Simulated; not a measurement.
Reaction (redistribution): `C=C[CH2][GeH2][F]` + `C=C[Si](N)(F)OC` → `C=C[CH2][GeH]([F])[F]` + `C=C[SiH](N)OC`

Program: an electronic-structure code. Geometries: PBE0-D4/def2-TZVP. ΔE: electronic, gas phase. CCSD(T)/CBS adds triple-zeta CCSD(T) − MP2 to the extrapolated MP2 energy (def2 sets, frozen cores). DFT in def2-TZVPP. For Ge outer-core shells are correlated without core-valence functions, which leaves a few kJ/mol of doubt a bond. Scalar relativity is left out up to krypton. Each species was taken in one conformer, which may not be the lowest.

Problem. Is it downhill or uphill in electronic energy at CCSD(T)/CBS, and by how much? (Estimate.)

Solution. The calculation gave: Uphill: ΔE = +85.9 kJ/mol.

Problem. What do these levels give: ωB97X-V, ωB97M-V, B2PLYP, PBE, PBE0, HF/def2-TZVPP, MP2/def2-TZVPP, SCS-MP2/def2-TZVPP, MP2/def2-QZVPP, SCS-MP2/def2-QZVPP, HF/CBS(def2), CCSD/CBS(def2)? (An estimate is asked.)

Solution. Computed: ωB97X-V 81.0, ωB97M-V 84.5, B2PLYP 82.1, PBE 75.9, PBE0 81.7, HF/def2-TZVPP 87.4, MP2/def2-TZVPP 82.1, SCS-MP2/def2-TZVPP 80.7, MP2/def2-QZVPP 83.7, SCS-MP2/def2-QZVPP 82.2, HF/CBS(def2) 87.4, CCSD/CBS(def2) 87.8 kJ/mol.

Largest T1 diagnostic among the species: 0.012.

From PBE to PBE0 (25 % exact exchange), in def2-TZVPP and without D4, ΔE moves by +5.8 kJ/mol. In def2-TZVPP, CCSD(T) changes the Hartree–Fock value by −4.3 kJ/mol (the triples alone add −1.9 kJ/mol) and MP2 changes it by −5.2 kJ/mol.

Wall times of runs on species here (12 to 15 atoms): PBE0-D4/def2-TZVPP single point (4 runs), 1.9 to 21 s each on 2 to 4 threads, plus one NVIDIA H100 GPU for 3 of the runs; PBE0-D4/def2-TZVP vibrational analysis (2 runs), 2.4 to 3.7 min each on 3 to 4 threads, plus one NVIDIA H100 GPU for one of the runs. They ran on AMD EPYC 7R13 or Arm Neoverse V1 (where recorded). Some hosts and some GPUs were shared, so the times are rough. The program was a development build.
